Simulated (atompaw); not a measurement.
Pseudopotential generation for platinum: PAW (atompaw), PBEsol, scalar-relativistic.

atompaw 4.2.0.5 input, output lines left out:

```
Pt 78
GGA-PBESOL scalarrelativistic loggrid 2001 logderivrange -2 5 176
6 6 5 4 0 0
6 0 1
6 1 0
5 2 9
0 0 0
c
c
c
c
c
v
c
c
c
c
v
c
c
v
c
2
3.00 2.80 2.90 2.60
y
0.65
n
y
1.1
n
y
0.65
n
custom polynom gramschmidtortho sinc
3 -0.5 troulliermartins
3.00
2.75
3.00
3.00
3.00
3.00
```

Calculated quality:

```
Cutoffs needed                                           : 12 Ry and 18 Ry (the cutoffs (Ry, on a coarse ladder) from which the occupation-weighted sum of valence levels, in a spherical-Bessel basis at the reference potential, stays within 10 and 1 mRy of its value at 400 Ry)
Ghost test                                               : ghost state, extra bound levels that the all-electron valence spectrum of the same l lacks: p at -13.9 eV; a true bound ghost makes a file unfit for plane-wave use (spherical-Bessel basis up to 400 Ry, 20 bohr box)
Lowest eigenvalue of the overlap operator                : 0.25 (p channel)
Overlap eigenvalues printed by atompaw (projector basis) : 7.42e-05, 0.241, 1.32, 4, 7.07, 333
Share of each valence orbital outside the PAW sphere     : 6s 40 %, 6p 82 %, 5d 6 %
```

Generation and tests took about 27 s on one core of a shared server CPU.
